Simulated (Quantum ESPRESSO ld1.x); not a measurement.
Input file for ld1.x (Quantum ESPRESSO 7.5):

```
 &input
    atom='Er',
    iswitch=1,
    rel=1,
    dft='RXC-VWN',
    config='[Kr] 4d10 4f10 5s1 5p6 6s1',
    verbosity='high',
    prefix='ld1',
    max_out_wfc=37,
    file_charge='ld1.rho',
 /
```

It prints:

```
     Program LD1 v.7.5 starts

     --------------------------- All-electron run ----------------------------

     scalar relativistic calculation

     atomic number is 68.00
     dft =RXC-VWN   lsd =0 sic =0 latt =0  beta=0.20 tr2=1.0E-14
     Exchange-correlation= RXC-VWN
                           (   3   2   0   0   0   0   0)
     mesh =2105 r(mesh) = 100.73490 a.u. xmin = -8.00 dx = 0.00800
     1 Ry =  13.60569312 eV, c = 137.03599908

     n l     nl                  e(Ry)          e(Ha)          e(eV)
     1 0     1S 1( 2.00)   -4194.154399034   -2097.077199517 -57064.3776637
     2 0     2S 1( 2.00)    -709.389223099    -354.694611550  -9651.7320742
     2 1     2P 1( 6.00)    -628.953880640    -314.476940320  -8557.3534885
     3 0     3S 1( 2.00)    -162.705728133     -81.352864066  -2213.7242063
     3 1     3P 1( 6.00)    -138.168001784     -69.084000892  -1879.8714317
     4 0     4S 1( 2.00)     -35.800716892     -17.900358446   -487.0935676
     4 1     4P 1( 6.00)     -27.686589809     -13.843294905   -376.6952446
     3 2     3D 1(10.00)    -107.292285206     -53.646142603  -1459.7859070
     4 2     4D 1(10.00)     -16.774377818      -8.387188909   -228.2270369
     4 3     4F 1(10.00)      -4.729665923      -2.364832962    -64.3503831
     5 0     5S 1( 1.00)      -7.777042907      -3.888521454   -105.8120592
     5 1     5P 1( 6.00)      -5.692977019      -2.846488509    -77.4568983
     6 0     6S 1( 1.00)      -2.680328024      -1.340164012    -36.4677206

     final scf error:  1.6E-15 reached in  26 iterations

     Etot =  -26098.433683 Ry,  -13049.216842 Ha, -355087.279684 eV

     Ekin =   28204.538679 Ry,   14102.269339 Ha,  383742.297940 eV
     Encl =  -63744.569855 Ry,  -31872.284928 Ha, -867289.055710 eV
     Eh   =    9929.710282 Ry,    4964.855141 Ha,  135100.590894 eV
     Exc  =    -488.112788 Ry,    -244.056394 Ha,   -6641.112808 eV

     normalization and overlap integrals

     s(1S/1S) =  1.000000  <r> =   0.0205  <r2> =    0.0006  r(max) =   0.0129
     s(1S/2S) = -0.026163
     s(1S/3S) = -0.011399
     s(1S/4S) = -0.005535
     s(1S/5S) = -0.002356
     s(1S/6S) = -0.001081
     s(2S/2S) =  1.000000  <r> =   0.0868  <r2> =    0.0089  r(max) =   0.0734
     s(2S/3S) = -0.007210
     s(2S/4S) = -0.003345
     s(2S/5S) = -0.001411
     s(2S/6S) = -0.000646
     s(2P/2P) =  1.000000  <r> =   0.0769  <r2> =    0.0072  r(max) =   0.0596
     s(2P/3P) = -0.005773
     s(2P/4P) = -0.002531
     s(2P/5P) = -0.000984
     s(3S/3S) =  1.000000  <r> =   0.2261  <r2> =    0.0584  r(max) =   0.2077
     s(3S/4S) = -0.002384
     s(3S/5S) = -0.000974
     s(3S/6S) = -0.000444
     s(3P/3P) =  1.000000  <r> =   0.2251  <r2> =    0.0587  r(max) =   0.2044
     s(3P/4P) = -0.002028
     s(3P/5P) = -0.000764
     s(4S/4S) =  1.000000  <r> =   0.5084  <r2> =    0.2919  r(max) =   0.4735
     s(4S/5S) = -0.000667
     s(4S/6S) = -0.000299
     s(4P/4P) =  1.000000  <r> =   0.5384  <r2> =    0.3297  r(max) =   0.4968
     s(4P/5P) = -0.000529
     s(3D/3D) =  1.000000  <r> =   0.2041  <r2> =    0.0489  r(max) =   0.1660
     s(3D/4D) = -0.001466
     s(4D/4D) =  1.000000  <r> =   0.5799  <r2> =    0.3899  r(max) =   0.5089
     s(4F/4F) =  1.000000  <r> =   0.7162  <r2> =    0.6444  r(max) =   0.5008
     s(5S/5S) =  1.000000  <r> =   1.1907  <r2> =    1.5882  r(max) =   1.0882
     s(5S/6S) = -0.000163
     s(5P/5P) =  1.000000  <r> =   1.3578  <r2> =    2.0748  r(max) =   1.2171
     s(6S/6S) =  1.000000  <r> =   2.6370  <r2> =    7.7222  r(max) =   2.4806

     ------------------------ End of All-electron run ------------------------
```

Run on one thread of a shared host, so times are rough (Intel(R) Xeon(R) Processor @ 2.60GHz): 0.45 s of CPU time, 1.6 s wall, 26 iterations on 2105 mesh points.
